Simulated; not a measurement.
All-electron atom: the americium ion Am10+ in [Hg] 5f3 6p2 (the NIST ground configuration).

All-electron calculation, scalar-relativistic Kohn-Sham, PBE, spin-unpolarised, spherical densities, point nucleus. Program: a radial shooting solver on a logarithmic mesh with Libxc functionals.

Energy parts (hartree):
| part | energy |
|---|---|
| total | -30365.3865 |
| kinetic | 36297.5588 |
| electron-nucleus | -76925.3356 |
| Hartree | 10757.0686 |
| exchange-correlation | -494.6782 |

Orbitals (lengths in bohr, moments of r in powers of bohr; <r^-3> diverges for s and p1/2; r(max) is where P^2 peaks):
orbital,occ.,eigenvalue (hartree),<r^2>,r(max),<r^-3>,<1/r>
1s,2,-4623.716,0.0002380,0.007640,-,130.7
2s,2,-879.8661,0.003543,0.04588,-,30.79
2p,6,-722.6525,0.003231,0.03962,54570,25.17
3s,2,-228.6993,0.02271,0.1302,-,11.31
3p,6,-185.4322,0.02471,0.1339,13410,9.738
3d,10,-149.9513,0.02063,0.1096,1444,9.000
4s,2,-63.55912,0.1040,0.2893,-,4.944
4p,6,-49.45067,0.1226,0.3110,3589,4.307
4d,10,-35.96230,0.1331,0.3137,354.8,3.890
4f,14,-21.90670,0.1296,0.2707,80.51,3.552
5s,2,-18.60106,0.4338,0.5953,-,2.262
5p,6,-14.13596,0.5501,0.6625,895.9,1.948
5d,10,-9.59092,0.7311,0.7406,75.34,1.648
6s,2,-6.85939,1.749,1.204,-,1.065
6p,2,-5.51532,2.311,1.381,219.9,0.9108
5f,3,-5.28748,1.224,0.8917,11.01,1.243

The highest occupied level is 5f at -143.88 eV. The density falls to 0.001 e/bohr^3 at r = 2.68 bohr. For comparison, the ionisation energy in NIST's Atomic Spectra Database is 163 eV (theoretical). In exact Kohn-Sham theory the highest level is minus the ionisation energy; the functional's error, spin-orbit coupling or QED terms that a run lacks, the filling of open shells and the uncertainty of a tabulated value can all part the two. Summed over all electrons, <r^2> = 27.79 bohr^2, which gives a Langevin (diamagnetic) susceptibility term of -22 x 10^-6 cm^3/mol.

Beside tabulated values, note that spin-unpolarised runs miss the spin-polarisation part of the exchange energy of open shells, and scalar-relativistic runs lack spin-orbit coupling.

The run behind this took 0.28 s of wall time on one thread (processor not recorded).
